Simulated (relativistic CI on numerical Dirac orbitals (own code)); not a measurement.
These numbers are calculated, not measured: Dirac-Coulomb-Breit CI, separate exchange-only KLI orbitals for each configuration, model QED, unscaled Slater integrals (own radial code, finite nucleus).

The strongest absorption lines from the ground level of an ion, among the configurations computed and to levels below about 3240 eV (vacuum wavelength in Å, gf): 3.9237 (0.092), 3.9354 (0.74), 3.9376 (0.52), 3.9471 (0.36), 3.9509 (0.083), 17.860 (1.9), 18.800 (1.3), 19.537 (0.12).

(1) Which ion is it?
A. Pa⁶⁴⁺
B. Bk⁷²⁺
C. Pa⁶⁶⁺
D. Lr⁷⁸⁺

Results:

(1) C. Pa⁶⁶⁺ has 25 electrons and the ground level 3s²3p⁶3d⁷ ⁴F9/2; the strongest line goes to 3s²3p⁵3d⁸ ⁴D°7/2. The pattern of lines fixes the number of electrons, and along that sequence the line energies rise steadily with the charge (about as its square where n changes within one kind of shell, about linearly where n is kept but much faster in heavy ions where fine structure, which grows about as Z⁴, sets the gap, and irregularly where shells cross), which fixes Z. Configurations outside the model, such as inner-shell arrays, can give stronger lines. At this charge energies of transitions that change n are usually good to better than 1 %, and those within a shell (Δn = 0) to a few per cent.

LS names give the leading component of a level, which can be under half, so a name can repeat, a term be missing and a line seem to break the LS rules.

Cost: the calculation behind this needed 1.1 s (wall time) on one thread (processor not recorded).
